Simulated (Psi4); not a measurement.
The Psi4 input, for the cation SeF6+ with one Se-F bond (to the last F) stretched to twice its length:
```
memory 2 GB

molecule {
1 2
  F     0.97457506   -1.34187171   -0.50462018
  Se   -0.01830579   -0.02215590   -0.00520098
  F     1.23203182    1.09081494   -0.49112291
  F    -1.25281179   -1.10992342    0.49100163
  F    -0.70622335    0.07384453   -1.58432304
  F     0.68996947   -0.08930163    1.57800609
  F    -1.95861673    2.67053424    1.00619838
}

set basis 6-31g*
set reference uhf

energy('scf')
print_variables()
```

Problem. What number of basis functions does Psi4 with HF/6-31G* give?

Solution. 125

Problem. Give the <S^2> at the level HF/6-31G*.

Solution. 0.753

Problem. Estimate the total energy that HF/6-31G* returns for this input.

Solution. -2994.8345 Eh

Problem. What is the computed nuclear repulsion energy (HF/6-31G*)?

Solution. 732.1985 Eh

The total energy and <S^2> belong to the state on which the SCF converged, which isn't shown to be the lowest.
